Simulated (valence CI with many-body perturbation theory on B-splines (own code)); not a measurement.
# Level structure of Ra81+

Level of theory: valence CI with perturbative core correlation (CI+MBPT): five valence electrons over a frozen Dirac-Fock core [He], a basis of 11 s, 11 p, 10 d, 8 f, 5 g, 2 h functions for each j, with the one-electron correlation potential Σ1, the two-electron term Σ2, the three-electron term Σ3, Breit, model QED; selected CI, second order for the rest, scaled by the run's own slope (own B-spline code, finite nucleus).

No measured spectrum was set against this ion. As an estimate, large intervals hold to a few tenths of a per cent, small ones and those within an open d or f shell to about a per cent. Among the levels kept, up to 8500 cm⁻¹ of a level comes from second order outside the variational space, and about a tenth of that is noise between levels of different J, which matters for small intervals.

Levels 181 to 210 of 210, with energies above the lowest level, (2s^2 2p1/2^2 2p3/2) J=3/2. "Leading %" is the weight of the configuration and term that name the level; weights of strongly mixed levels are sums over their largest components and can fall short. In the jj column 3d3/2^4 stands for four electrons in 3d with j = 3/2. Lifetimes count E1, E2, E3, M1 and M2 decay at the calculated energies, and are blank where another channel may lead or the interval is too uncertain; long ones can be off by a factor of two.

```csv
No.,Configuration,Term,J,E (eV),Leading %,Second component,Lifetime,Leading jj
181,2s2p³3d,²F°,5/2,20579,43,20 % 2s2p³3d ²D°,259 as,2s 2p1/2 2p3/2^2 3d3/2 (99 %)
182,2s2p³3d,²D°,3/2,20583,30,16 % 2s2p³3d ²P°,243 as,2s 2p1/2 2p3/2^2 3d3/2 (98 %)
183,2s2p³3d,²D°,3/2,20587,42,22 % 2s2p³3d ²P°,269 as,2s 2p1/2 2p3/2^2 3d3/2 (99 %)
184,2s2p³3d,²P°,1/2,20597,40,29 % 2s2p³3d ⁴D°,251 as,2s 2p1/2 2p3/2^2 3d3/2 (98 %)
185,2s2p³3d,⁶D°,9/2,20597,51,25 % 2s2p³3d ⁴G°,56.7 fs,2s 2p1/2 2p3/2^2 3d5/2 (100 %)
186,2s2p³3d,⁴D°,7/2,20605,45,27 % 2s2p³3d ⁶D°,8.53 fs,2s 2p1/2 2p3/2^2 3d5/2 (99 %)
187,2s2p³3d,⁴D°,1/2,20643,50,25 % 2s2p³3d ²P°,411 as,2s 2p1/2 2p3/2^2 3d5/2 (95 %)
188,2s2p³3d,⁴G°,11/2,20644,100,,66.3 fs,2s 2p1/2 2p3/2^2 3d5/2 (100 %)
189,2s2p³3d,⁴F°,9/2,20650,70,28 % 2s2p³3d ²G°,34.6 fs,2s 2p1/2 2p3/2^2 3d5/2 (100 %)
190,2s2p³3d,⁴D°,5/2,20652,45,17 % 2s2p³3d ²F°,294 as,2s 2p1/2 2p3/2^2 3d5/2 (98 %)
191,2s2p³3d,⁴D°,3/2,20658,45,21 % 2s2p³3d ²D°,265 as,2s 2p1/2 2p3/2^2 3d5/2 (98 %)
192,2s2p³3d,²S°,1/2,20687,50,31 % 2s2p³3d ²P°,425 as,2s 2p1/2 2p3/2^2 3d5/2 (96 %)
193,2s2p³3d,²F°,7/2,20689,50,31 % 2s2p³3d ⁴D°,387 as,2s 2p1/2 2p3/2^2 3d5/2 (99 %)
194,2s2p³3d,²P°,3/2,20697,55,20 % 2s2p³3d ⁴S°,299 as,2s 2p1/2 2p3/2^2 3d5/2 (99 %)
195,2s2p³3d,²D°,5/2,20704,52,21 % 2s2p³3d ⁴P°,248 as,2s 2p1/2 2p3/2^2 3d5/2 (98 %)
196,2s2p³3d,⁴P°,5/2,20756,31,30 % 2s2p³3d ⁴D°,636 as,2s 2p1/2 2p3/2^2 3d5/2 (100 %)
197,2s2p³3d,⁴D°,7/2,20771,52,13 % 2s2p³3d ²G°,5.57 fs,2s 2p1/2 2p3/2^2 3d5/2 (98 %)
198,2s2p³3d,⁴D°,5/2,20779,37,34 % 2s2p³3d ²D°,698 as,2s 2p1/2 2p3/2^2 3d5/2 (99 %)
199,2s2p³3d,²G°,9/2,20780,81,13 % 2s2p³3d ⁴G°,7.52 fs,2s 2p1/2 2p3/2^2 3d5/2 (100 %)
200,2s2p³3d,²F°,7/2,20786,57,15 % 2s2p³3d ²G°,1.94 fs,2s 2p1/2 2p3/2^2 3d5/2 (100 %)
201,2s2p³3d,²F°,7/2,20793,47,28 % 2s2p³3d ⁴F°,330 as,2s 2p1/2 2p3/2^2 3d5/2 (100 %)
202,2s2p³3d,²D°,3/2,20800,49,20 % 2s2p³3d ²P°,301 as,2s 2p1/2 2p3/2^2 3d5/2 (99 %)
203,2s2p³3d,²F°,5/2,20803,39,25 % 2s2p³3d ²D°,1.00 fs,2s 2p1/2 2p3/2^2 3d5/2 (100 %)
204,2s2p³3d,²P°,3/2,20805,36,24 % 2s2p³3d ²D°,1.49 fs,2s 2p1/2 2p3/2^2 3d5/2 (98 %)
205,2s2p³3d,²S°,1/2,20806,47,36 % 2s2p³3d ²P°,274 as,2s 2p1/2 2p3/2^2 3d5/2 (98 %)
206,2s2p³3d,²P°,3/2,20819,35,28 % 2s2p³3d ²D°,177 as,2s 2p1/2 2p3/2^2 3d5/2 (99 %)
207,2s2p³3d,²D°,5/2,20820,44,27 % 2s2p³3d ²F°,186 as,2s 2p1/2 2p3/2^2 3d5/2 (99 %)
208,2p⁴3p,⁴D°,7/2,20870,65,31 % 2p⁴3p ²F°,1.27 fs,2p1/2^2 2p3/2^2 3p3/2 (96 %)
209,2p⁴3p,²D°,5/2,20871,50,38 % 2p⁴3p ⁴P°,1.19 fs,2p1/2^2 2p3/2^2 3p3/2 (97 %)
210,2p⁴3p,²P°,1/2,20872,50,36 % 2p⁴3p ²S°,1.13 fs,2p1/2^2 2p3/2^2 3p3/2 (97 %)
```

Timing: the run behind this took 2.6 min (wall time) on one thread of Intel Xeon Platinum 8488C (Sapphire Rapids). The host was shared, so the time is rough.
